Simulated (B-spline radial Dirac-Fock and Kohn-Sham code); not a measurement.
**X-ray lines that fill the L1 vacancy in Ac⁺**

System: the Ac⁺ ion, configuration [Rn] 7s2.

Input of the calculation (task.json; shells as n, l, electrons):

```json
{"items": [{
  "Z": 89,
  "q": 1,
  "cfg": [[1, 0, 2], [2, 0, 2], [2, 1, 6], [3, 0, 2], [3, 1, 6], [3, 2, 10], [4, 0, 2], [4, 1, 6], [4, 2, 10], [4, 3, 14], [5, 0, 2], [5, 1, 6], [5, 2, 10], [6, 0, 2], [6, 1, 6], [7, 0, 2]],
  "A": 227,
  "rrms": 5.6697,
  "do": ["binding", "quiet", "decay"],
  "holes": ["K", "L1", "L2", "L3", "M1", "M2", "M3", "M4", "M5", "N1", "N2", "N3", "N4", "N5", "N6", "N7"]
}]}
```

Command: `python xray_run.py task.json out`

Calculated with a radial atomic solver, using independent-particle rates on relativistic LDA orbitals of the hole state (multipoles up to L = 3, Coulomb Auger matrix elements, transition energies from Dirac-Fock).

```csv
line,multipole,energy (eV),width (meV),share (%)
L1-L2,E1,770.3,0.274,0.0132
L1-L3,E1,3982.0,95.6,4.61
Lβ4 (L1-M2),E1,15189.6,713,34.4
Lβ3 (L1-M3),E1,15929.7,673,32.5
L1-M4,E2,16480.7,30.8,1.49
L1-M5,E2,16631.2,46.0,2.22
Lγ2 (L1-N2),E1,18731.1,190,9.14
Lγ3 (L1-N3),E1,18922.4,202,9.71
L1-N4,E2,19171.5,4.97,0.239
L1-N5,E2,19207.0,7.95,0.384
L1-O2,E1,19634.2,44.3,2.14
Lγ4 (L1-O3),E1,19676.6,47.7,2.30
L1-O4,E2,19768.1,0.847,0.0409
L1-O5,E2,19774.3,1.37,0.0661
L1-P2,E1,19831.0,8.00,0.386
L1-P3,E1,19838.2,8.32,0.401
```

The listed lines hold 100.0 % of the radiative rate. The radiative width is 2.07 eV in the length form and 2.09 eV in the velocity form; the two differ because the transition energies are not eigenvalue differences of the potential that gave the orbitals.
